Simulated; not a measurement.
What each rung costs, and what it gives

Saddle point of CH₆GaNO, closed shell (CH₆GaNO ([CH3][NH][GaH][OH]) → CH₅N ([CH3][NH2]) + GaHO ([O][GaH]) (still joined by a long Ga–N bond); bonds formed: N2–H5; bonds broken: O4–H5; bonds weakened to dative contacts: Ga1–N2), PBE0-D4/def2-TZVP structure:

Ga1  (-1.004, 0.285, 1.476)
N2  (0.522, 0.102, 0.150)
C3  (0.389, -0.549, -1.146)
O4  (-0.862, 1.918, 0.945)
H5  (0.102, 1.257, 0.252)
H6  (-1.628, -0.853, 2.300)
H7  (1.456, -0.017, 0.523)
H8  (1.151, -0.201, -1.850)
H9  (0.461, -1.638, -1.076)
H10  (-0.586, -0.302, -1.573)
(Å)

Barriers are electronic and count from the start structure reached by relaxing down the imaginary mode.

Basis: as named in each row; cores frozen in the correlated methods. Filled d shells of the heavier atoms are correlated. The def2 sets are not built for correlating such inner shells, so the correlated values are less sure here. B3LYP uses VWN-RPA correlation. Extrapolation: Hartree–Fock as exp(−7.88 √X), correlation as X^−2.97.

Times are rough, for one single point on 4 threads of a shared host (Intel Xeon).

The estimate by CCSD(T) at an estimated basis limit (MP2 extrapolated from triple and quadruple zeta, plus CCSD(T) − MP2 in triple zeta) is 188.6 kJ/mol.

```
      method       basis  time (s)  barrier (kJ/mol)  method less estimate
          HF      STO-3G         2             272.2                  83.6
       SPW92    def2-SVP         4             130.5                 -58.1
      PBE-D4    def2-SVP         4             141.4                 -47.1
      PBE-D4  def2-TZVPP         5             151.1                 -37.5
       SPW92  def2-TZVPP         5             140.9                 -47.6
    B3LYP-D4       6-31G         6             170.2                 -18.4
      PBE-D4      STO-3G         6              57.9                -130.7
     PBE0-D4    def2-SVP         6             172.2                 -16.4
     BLYP-D4  def2-TZVPP         6             158.1                 -30.4
   r2SCAN-D4  def2-TZVPP        10             170.2                 -18.3
     PBE0-D4  def2-TZVPP        11             178.9                  -9.7
    BHLYP-D4  def2-TZVPP        12             211.6                  23.0
    B3LYP-D4  def2-TZVPP        13             180.5                  -8.1
CAM-B3LYP-D4  def2-TZVPP        15             190.0                   1.4
      B97M-V  def2-TZVPP        16             183.8                  -4.8
     wB97M-V    def2-SVP        17             182.5                  -6.1
  r2SCAN0-D4  def2-TZVPP        18             190.6                   2.0
     CCSD(T)    def2-SVP        21             184.8                  -3.7
     wB97M-V  def2-TZVPP        23             189.6                   1.0
    PBE-QIDH  def2-TZVPP        23             188.7                   0.1
      B2PLYP  def2-TZVPP        25             179.2                  -9.4
     wB97X-V  def2-TZVPP        27             192.4                   3.8
  RPA on PBE  def2-TZVPP        39             176.5                 -12.1
         MP2  def2-QZVPP        97             178.5                 -10.1
     CCSD(T)  def2-TZVPP       240             185.7                  -2.8
```

All methods are single points on the PBE0-D4 structures.

T1 diagnostic: at most 0.023.

Labels in which every atom is bracketed show which atoms are joined, not bond orders.
